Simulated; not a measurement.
All-electron atom: Cm82+ in [Ne] 3s2 3p2.

Calculated with a radial shooting solver on a logarithmic mesh with Libxc functionals: Dirac Kohn-Sham, BLYP, spin-unpolarised, spherical densities, finite nucleus; open shells fill j = l - 1/2 first; Fermi nuclear charge, rms radius 5.8153 fm.

Energy parts (eV):
total: -599650.73
kinetic: 803538.00
electron-nucleus: -1440657.38
Hartree: 43741.73
exchange-correlation: -6273.08

Orbitals (lengths in bohr, moments of r in powers of bohr):
orbital  occ.  eigenvalue (eV)      <r^2>      <r>
1s1/2       2        -136473.8  0.0002317  0.01280
2s1/2       2        -32132.60   0.003317  0.05237
2p1/2       2        -31433.47   0.002253  0.04207
2p3/2       4        -26585.11   0.003354  0.05253
3s1/2       2        -12953.93    0.01918   0.1290
3p1/2       2        -12698.43    0.01683   0.1198
3p3/2       0        -11370.79    0.02132   0.1355
3d3/2       0        -11062.61    0.01527   0.1148
3d5/2       0        -10777.82    0.01642   0.1195
4s1/2       0        -6900.490    0.06800   0.2450

The highest occupied level is 3p1/2 at -12698.4 eV. The electron density at the nucleus is 8.639e+06 e/bohr^3. For comparison, the ionisation energy in NIST's Atomic Spectra Database is 12740 eV (theoretical). In exact Kohn-Sham theory the highest level is minus the ionisation energy, but local and semilocal functionals leave it too shallow, through self-interaction and a potential that decays too fast; potentials with the right tail come closer. The density falls to 0.001 e/bohr^3 at r = 0.40 bohr.

Beside tabulated values, note that spin-unpolarised runs miss the spin-polarisation part of the exchange energy of open shells.

Cost: the run behind this took 0.08 s (wall time) on one thread (processor not recorded).
